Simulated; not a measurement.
Start from `CC(F)(F)[SeH]` and change one atom or group to get `CC(F)(F)CCl`.

PBE0-D4/def2-TZVP geometries, multiplicity 1. Each molecule was computed in one conformer, which needn't be the lowest.

Scalar relativity is left out up to krypton.

| property | `CC(F)(F)[SeH]` |
| --- | --- |
| HOMO–LUMO gap (ωB97M-V/def2-TZVPP) / eV | 10.88 |
| size of the dipole moment (ωB97M-V/def2-TZVPP) / D | 2.26 |
| size of the dipole moment (B3LYP/def2-TZVPP) / D | 2.25 |
| LUMO energy (B3LYP/def2-TZVPP) / eV | -0.74 |
| LUMO energy (PBE/def2-TZVPP) / eV | -1.36 |
| HOMO energy (ωB97M-V/def2-TZVPP) / eV | -9.38 |

Problem. Give the same properties after the change, and the shifts. (An estimate is asked.)

Solution. The calculation gave: 
```
                                          property  `CC(F)(F)CCl`  shift
           HOMO–LUMO gap (ωB97M-V/def2-TZVPP) / eV          13.68   2.80
size of the dipole moment (ωB97M-V/def2-TZVPP) / D           1.68  -0.58
  size of the dipole moment (B3LYP/def2-TZVPP) / D           1.68  -0.57
               LUMO energy (B3LYP/def2-TZVPP) / eV           0.29   1.03
                 LUMO energy (PBE/def2-TZVPP) / eV          -0.56   0.80
             HOMO energy (ωB97M-V/def2-TZVPP) / eV         -11.13  -1.75
```

With PBE0 the HOMO falls by 1.66 eV and the LUMO rises by 1.06 eV, so the gap widens by about 2.72 eV. PBE moves the HOMO by -1.42 eV and ωB97M-V by -1.75 eV. Dipoles are sizes alone; their direction can turn.

B3LYP here is the variant with VWN-RPA as its local correlation; programs differ in this.

Spin–orbit coupling is left out; it splits and shifts lone-pair levels of the heavy atoms by tenths of an eV.

Positive LUMOs are unbound, so they and the gaps depend on the basis.

Wall-clock times of runs on species here (9 to 11 atoms): PBE0-D4/def2-TZVPP single point (2 runs), 2 to 3.6 s each; B97M-V/def2-TZVPP single point, 3.9 s; wB97M-V/def2-TZVPP single point (2 runs), 6 to 12 s each; PBE0-D4/def2-TZVP relaxation (2 runs), 19 to 27 s each; PBE0-D4/def2-TZVP vibrational analysis, 83 s. They ran on 4 threads of Arm Neoverse V2 or Intel Xeon Platinum 8581C. The hosts were shared, so the times are rough. The program was a development build.
